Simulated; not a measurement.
trans-PtH2(PMe2H)2 (C4H16P2Pt). Charge 0, multiplicity 1. Geometry PBE0-D4/def2-SVP.

```xyz
23

Pt    0.0112    0.0077    0.0349
H     1.3057    0.7077   -0.7234
P    -0.9543    2.0543   -0.0738
C    -0.0536    3.3844    0.8009
C    -1.1795    2.7149   -1.7645
H    -2.2618    2.2294    0.4542
H     0.0328    3.1225    1.8649
H    -0.5631    4.3546    0.7007
H     0.9597    3.4457    0.3790
H    -0.1933    2.7593   -2.2483
H    -1.8134    2.0255   -2.3397
H    -1.6392    3.7145   -1.7526
H    -1.2828   -0.6915    0.7940
P     0.9721   -2.0422    0.1237
C     1.0875   -2.7889    1.7892
C     0.1284   -3.3225   -0.8740
H     2.3111   -2.1950   -0.3265
H     1.6796   -2.1300    2.4399
H     1.5503   -3.7867    1.7568
H     0.0715   -2.8568    2.2037
H    -0.9111   -3.3994   -0.5244
H     0.1147   -3.0081   -1.9271
H     0.6274   -4.2993   -0.7875
```

In the def2 sets Pt takes a core potential; there is no spin–orbit coupling.

Task: Estimate the orbital energies around the gap (eV) with PBE-D4/def2-SVP, PBE-D4/def2-TZVP, r2SCAN-D4/def2-TZVPD, r2SCANh-D4/def2-TZVP, PBE0-D4/def2-SVP.

Result: 
| orbital | PBE-D4/def2-SVP | PBE-D4/def2-TZVP | r2SCAN-D4/def2-TZVPD | r2SCANh-D4/def2-TZVP | PBE0-D4/def2-SVP |
| --- | --- | --- | --- | --- | --- |
| HOMO−13 | -9.86 | -9.90 | -10.29 | -10.85 | -11.45 |
| HOMO−12 | -9.86 | -9.90 | -10.29 | -10.85 | -11.44 |
| HOMO−11 | -9.19 | -9.13 | -9.46 | -9.97 | -10.60 |
| HOMO−10 | -8.87 | -8.89 | -9.25 | -9.75 | -10.30 |
| HOMO−9 | -8.70 | -8.70 | -9.04 | -9.55 | -10.13 |
| HOMO−8 | -8.68 | -8.65 | -8.98 | -9.48 | -10.10 |
| HOMO−7 | -8.62 | -8.62 | -8.96 | -9.46 | -10.03 |
| HOMO−6 | -8.60 | -8.57 | -8.88 | -9.38 | -9.99 |
| HOMO−5 | -6.47 | -6.44 | -6.66 | -7.06 | -7.62 |
| HOMO−4 | -6.24 | -6.22 | -6.47 | -6.98 | -7.60 |
| HOMO−3 | -5.84 | -5.82 | -6.03 | -6.53 | -7.18 |
| HOMO−2 | -5.19 | -5.18 | -5.43 | -5.98 | -6.68 |
| HOMO−1 | -4.89 | -5.05 | -5.30 | -5.67 | -6.13 |
| HOMO | -4.84 | -4.83 | -5.06 | -5.53 | -5.92 |
| LUMO | -0.88 | -1.05 | -0.93 | -0.60 | -0.19 |
| LUMO+1 | -0.15 | -0.35 | -0.11 | 0.27 | 0.69 |
| LUMO+2 | 0.42 | 0.16 | 0.21 | 0.95 | 1.29 |
| LUMO+3 | 0.96 | 0.62 | 0.70 | 1.48 | 1.87 |
| LUMO+4 | 1.26 | 0.72 | 0.79 | 1.50 | 2.20 |
| LUMO+5 | 1.46 | 1.03 | 0.87 | 1.96 | 2.36 |

Wall times with 23 atoms in the input: PBE-D4/def2-SVP single point, 5.5 s; PBE-D4/def2-TZVP single point, 9 s; PBE0-D4/def2-SVP single point, 9 s; r2SCANh-D4/def2-TZVP single point, 25 s; r2SCAN-D4/def2-TZVPD single point, 30 s. They ran on 4 threads of Arm Neoverse N1. Launch command: `dft run in.yaml --threads 4 --pin off --events-out ev --progress --plain --max-ram 8704MiB`. The times give a sense of scale, and aren't a controlled comparison. The hosts were shared with other jobs. The program was a development build.
